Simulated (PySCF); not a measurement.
C₆ coefficients of unlike pairs at UHF

Calculated with PySCF 2.14 from the dipole response of each species, C₆(A,B) = (3/π) ∫ α_A(iu) α_B(iu) du, in atomic units, from isotropic polarisabilities. For ions this is the dispersion term alone; charge-induced terms of lower order in 1/R come first.

| species | configuration | basis | relativity | α (bohr³) | C₆ (like pair) |
| --- | --- | --- | --- | --- | --- |
| C²⁺ | [He] 2s2 (1S) | aug-cc-pwCVDZ (5s4p2d) | none | 4.514 | 7.084 |
| At | [Xe] 4f14 5d10 6s2 6p5 (2P) | def2-QZVPPD with the def2 core potential (60 electrons) (8s7p5d4f1g) | core potential | 38.33 | 471.1 |
| N³⁺ | [He] 2s2 (1S) | aug-cc-pwCVDZ (5s4p2d) | none | 2.235 | 2.235 |
| Os⁺ | [Xe] 4f14 5d6 6s1 (6D) | def2-QZVPPD with the def2 core potential (60 electrons) (7s5p4d4f2g) | core potential | 33.33 | 275.6 |

Problem. Estimate C₆ for Os⁺ with C²⁺.

Solution. The integral gives 43.82. The combination rule 2 C_A C_B / (C_A α_B/α_A + C_B α_A/α_B) gives 43.56 and the geometric mean 44.18.

No spin-orbit coupling is included.

The other pairs:

```csv
pair,C₆
"N³⁺, At",32.18
"At, C²⁺",57.69
"N³⁺, C²⁺",3.949
"Os⁺, At",358.8
"Os⁺, N³⁺",24.30
```
